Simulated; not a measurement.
Coherent X-ray form factor from a spherical all-electron density. Calculated with a radial shooting solver on a logarithmic mesh with Libxc functionals: scalar-relativistic Kohn-Sham, AM05, spin-unpolarised, spherical densities, finite nucleus; Fermi nuclear charge, rms radius of each element as measured or else 0.836 A^(1/3) + 0.57 fm.

| sin(theta)/lambda (1/angstrom) | f0 (electrons) |
|---|---|
| 0.05 | 94.108 |
| 0.1 | 91.585 |
| 0.15 | 87.830 |
| 0.2 | 83.352 |
| 0.25 | 78.626 |
| 0.3 | 74.003 |
| 0.4 | 65.759 |
| 0.5 | 59.030 |
| 0.6 | 53.500 |
| 0.8 | 44.809 |
| 1 | 38.266 |
| 1.25 | 32.006 |
| 1.5 | 26.985 |
| 2 | 19.536 |

The species is in the configuration that NIST lists as its ground one. Which atom or ion scatters so?

Answer. The californium ion Cf3+, [Rn] 5f9. Extrapolating in s^2 from the first two rows gives f0(0) = 94.9, near the electron count 95; among species with that count, the fall with angle is slower the higher Z, and the table is that of Z = 98; from so few rows the species is fixed only to a neighbour or two.

Cost: the calculation behind this took 0.19 s on one thread (processor not recorded).
